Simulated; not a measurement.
Exchange energies: the exact (Fock) value of the Kohn-Sham orbitals and density-functional approximations, as 100 (|E| - |E exact|)/|E exact|, negative where the magnitude is too small. Species: U31+ [Kr] 4d10 4f14 5s1; As4+ [Ar] 3d10 4s1; Rn3+ [Hg] 6p3. Method: non-relativistic Kohn-Sham, exchange-only PBE, spin-polarised, spherical densities, point nucleus; computed with a radial shooting solver on a logarithmic mesh with Libxc functionals. Every spin shell is full or empty, so the densities are truly spherical. Functionals are evaluated on that one density, not self-consistently.

| functional | U31+ | As4+ | Rn3+ |
|---|---|---|---|
| exact (hartree) | -398.937 | -80.1587 | -386.490 |
| LDA | -3.94 | -5.70 | -3.72 |
| RPBE | -0.31 | -0.04 | -0.26 |
| PW91 | -0.09 | +0.10 | +0.01 |
| WC | -0.76 | -0.94 | -0.64 |
| AM05 | -3.68 | -5.18 | -3.54 |
| G96 | +0.36 | +0.41 | +0.43 |
| TPSS | -0.55 | +0.03 | -0.48 |
| revTPSS | -1.01 | -0.69 | -0.93 |
| SCAN | -0.08 | +0.29 | +0.02 |
| MS2 | -0.79 | -0.34 | -0.70 |
| Tao-Mo | -0.95 | -0.56 | -0.86 |
| MVS | -0.04 | +0.08 | +0.04 |

Timing: 3 timed runs behind this took 0.24 to 0.47 s of wall time each, on one thread (processor not recorded).
